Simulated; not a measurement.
Isoelectronic series with 16 electrons, all held in the configuration [Ne] 3s2 3p4, which need not be the ground one along the series. Method: scalar-relativistic Kohn-Sham, PBE, spin-polarised, spherical densities, point nucleus; open shells are filled with parallel spins first (spin-orbit coupling, left out, can overturn this in heavy ions); computed with a radial shooting solver on a logarithmic mesh with Libxc functionals. Total energies (hartree) and orbital eigenvalues (eV):

[
 {"ion": "S", "E (hartree)": "-399.07715", "3p down": "-5.9771", "3p up": "-7.6893"},
 {"ion": "Sc5+", "E (hartree)": "-756.34348", "3p down": "-101.2062", "3p up": "-104.7507"},
 {"ion": "Fe10+", "E (hartree)": "-1233.66698", "3p down": "-276.4126", "3p up": "-281.6388"},
 {"ion": "Ga15+", "E (hartree)": "-1832.58202", "3p down": "-529.2659", "3p up": "-536.1431"},
 {"ion": "Kr20+", "E (hartree)": "-2555.29526", "3p down": "-859.8028", "3p up": "-868.3244"},
 {"ion": "Nb25+", "E (hartree)": "-3404.58154", "3p down": "-1268.626", "3p up": "-1278.795"},
 {"ion": "Pd30+", "E (hartree)": "-4383.81136", "3p down": "-1756.638", "3p up": "-1768.461"},
 {"ion": "Sb35+", "E (hartree)": "-5497.01490", "3p down": "-2324.971", "3p up": "-2338.460"},
 {"ion": "Ba40+", "E (hartree)": "-6748.9728", "3p down": "-2974.968", "3p up": "-2990.137"},
 {"ion": "Pm45+", "E (hartree)": "-8145.3372", "3p down": "-3708.179", "3p up": "-3725.045"},
 {"ion": "Dy50+", "E (hartree)": "-9692.7908", "3p down": "-4526.363", "3p up": "-4544.946"},
 {"ion": "Lu55+", "E (hartree)": "-11399.2592", "3p down": "-5431.499", "3p up": "-5451.822"},
 {"ion": "Os60+", "E (hartree)": "-13274.1962", "3p down": "-6425.793", "3p up": "-6447.883"},
 {"ion": "Tl65+", "E (hartree)": "-15328.9761", "3p down": "-7511.694", "3p up": "-7535.580"},
 {"ion": "Rn70+", "E (hartree)": "-17577.4448", "3p down": "-8691.905", "3p up": "-8717.623"},
 {"ion": "Pa75+", "E (hartree)": "-20036.7172", "3p down": "-9969.403", "3p up": "-9996.993"},
 {"ion": "Cm80+", "E (hartree)": "-22728.3694", "3p down": "-11347.45", "3p up": "-11376.96"},
 {"ion": "Md85+", "E (hartree)": "-25680.3004", "3p down": "-12829.61", "3p up": "-12861.10"},
 {"ion": "Sg90+", "E (hartree)": "-28929.7922", "3p down": "-14419.75", "3p up": "-14453.28"},
 {"ion": "Rg95+", "E (hartree)": "-32528.8856", "3p down": "-16122.03", "3p up": "-16157.70"},
 {"ion": "Lv100+", "E (hartree)": "-36554.6846", "3p down": "-17940.86", "3p up": "-17978.78"}
]

Time and hardware: 21 timed runs behind this took 0.17 to 5.8 s of wall time each (median 0.19 s), on one thread of Arm Neoverse N1. The hosts were shared with other jobs.
